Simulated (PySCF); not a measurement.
Compound: C7H4ClO2 (doublet state).
SMILES with atom numbers: `[O:1]=[C:2]([OH:3])[c:4]1[cH:5][c:6][c:7]([Cl:8])[cH:9][cH:10]1` (hydrogens: H11 on O3; H12 on C5; H13 on C9; H14 on C10)

Cartesian coordinates in Å at the PBE0-D3(BJ)/def2-SVP level; atoms count from 1:
```xyz
14
C7H4ClO2 angstrom
O      2.7667    0.9546    0.3029
C      2.0122    0.0326    0.1235
O      2.4341   -1.2288   -0.0352
C      0.5339    0.1635    0.0540
C     -0.0139    1.4490    0.2121
C     -1.3775    1.5535    0.1447
C     -2.2435    0.5023   -0.0644
Cl    -3.9504    0.7396   -0.1334
C     -1.6898   -0.7750   -0.2210
C     -0.3084   -0.9341   -0.1608
H      3.4010   -1.2027    0.0248
H      0.6540    2.2982    0.3794
H     -2.3503   -1.6285   -0.3886
H      0.1305   -1.9252   -0.2823
```

Theory: PySCF 2.14.0, PBE0-D3(BJ)/def2-SVP geometry optimisation, gas phase.

Take the most abundant isotopes and a rigid rotor. The values belong to one conformer with, in the numbering `[O:1]=[C:2]([OH:3])[c:4]1[cH:5][c:6][c:7]([Cl:8])[cH:9][cH:10]1`, O1–C2–O3–H 0°, O1–C2–C4–C5 0°.

Problem. What are A, B and C (cm⁻¹)?

Solution. Ia = 124.33, Ib = 913.21, Ic = 1037.54 u·Å²; 505379 MHz·u·Å²/I gives 4065, 553.4 and 487.1 MHz, that is A = 0.13559, B = 0.01846, C = 0.01625 cm⁻¹.

Problem. Classify the top.

Solution. A near-prolate asymmetric top; Ray's κ = -0.963.

Problem. Is it planar, by Δ = Ic − Ia − Ib?

Solution. Planar: Δ = Ic − Ia − Ib = 0.00 u·Å². For a rigid frame Δ = −2 Σ m c², so it vanishes when all atoms lie in the ab plane; here none is more than 0.01 Å from it.

Problem. List the rotational levels J(Ka,Kc) to J = 2 (K).

Solution. Above 0(0,0), as E/k:
J = 1: 1(0,1) 0.050, 1(1,1) 0.218, 1(1,0) 0.222
J = 2: 2(0,2) 0.150, 2(1,2) 0.315, 2(1,1) 0.325, 2(2,1) 0.830, 2(2,0) 0.830
The levels of one J sum to (2J + 1)J(J + 1)(A + B + C)/3.

Problem. Which lines would a microwave search look for?

Solution. The dipole components are |μa| = 0.73 D, |μb| = 2.15 D, |μc| = 0.00 D; the mirror of this Cs structure is the ab plane, so μc vanishes by symmetry and there are no c-type lines. The squared components, which scale the intensities, stand as 0.12 : 1.00 (a : b). Some lines, for components of 0.1 D or more:

```json
{"type": "a", "branch": "Q", "J(Ka,Kc)": "4(1,3) ← 4(1,4)", "MHz": "663", "lower level (cm⁻¹)": "0.454"}
{"type": "a", "branch": "R", "J(Ka,Kc)": "2(0,2) ← 1(0,1)", "MHz": "2080", "lower level (cm⁻¹)": "0.035"}
{"type": "a", "branch": "R", "J(Ka,Kc)": "3(1,3) ← 2(1,2)", "MHz": "3021", "lower level (cm⁻¹)": "0.219"}
{"type": "a", "branch": "R", "J(Ka,Kc)": "4(3,2) ← 3(3,1)", "MHz": "4164", "lower level (cm⁻¹)": "1.272"}
{"type": "b", "branch": "R", "J(Ka,Kc)": "1(1,1) ← 0(0,0)", "MHz": "4552", "lower level (cm⁻¹)": "0.000"}
{"type": "a", "branch": "R", "J(Ka,Kc)": "5(4,1) ← 4(4,0)", "MHz": "5205", "lower level (cm⁻¹)": "2.239"}
{"type": "a", "branch": "R", "J(Ka,Kc)": "5(1,4) ← 4(1,3)", "MHz": "5364", "lower level (cm⁻¹)": "0.476"}
{"type": "b", "branch": "R", "J(Ka,Kc)": "2(1,2) ← 1(0,1)", "MHz": "5526", "lower level (cm⁻¹)": "0.035"}
{"type": "b", "branch": "Q", "J(Ka,Kc)": "2(2,1) ← 2(1,2)", "MHz": "10734", "lower level (cm⁻¹)": "0.219"}
{"type": "b", "branch": "Q", "J(Ka,Kc)": "4(2,3) ← 4(1,4)", "MHz": "10967", "lower level (cm⁻¹)": "0.454"}
{"type": "b", "branch": "Q", "J(Ka,Kc)": "5(2,4) ← 5(1,5)", "MHz": "11135", "lower level (cm⁻¹)": "0.622"}
{"type": "b", "branch": "R", "J(Ka,Kc)": "2(2,1) ← 1(1,0)", "MHz": "12682", "lower level (cm⁻¹)": "0.154"}
{"type": "b", "branch": "R", "J(Ka,Kc)": "5(3,3) ← 4(2,2)", "MHz": "22918", "lower level (cm⁻¹)": "0.820"}
{"type": "b", "branch": "Q", "J(Ka,Kc)": "4(4,1) ← 4(3,2)", "MHz": "24811", "lower level (cm⁻¹)": "1.411"}
{"type": "b", "branch": "R", "J(Ka,Kc)": "4(4,1) ← 3(3,0)", "MHz": "28975", "lower level (cm⁻¹)": "1.272"}
```

For this open shell read J as N, the rotation without spin; fine and hyperfine splittings come on top. No PBE0-D3(BJ)/def2-SVP frequencies stand behind this structure, so it isn't proved a minimum. ⟨S²⟩ = 0.762 (exact for a doublet: 0.75). Zero-point vibration and centrifugal distortion are left out. Quadrupole hyperfine structure (35Cl) is left out.

The run took 2.0 min of wall time on one thread, x86-64 server, no GPU, on a shared host. This is the geometry optimisation.
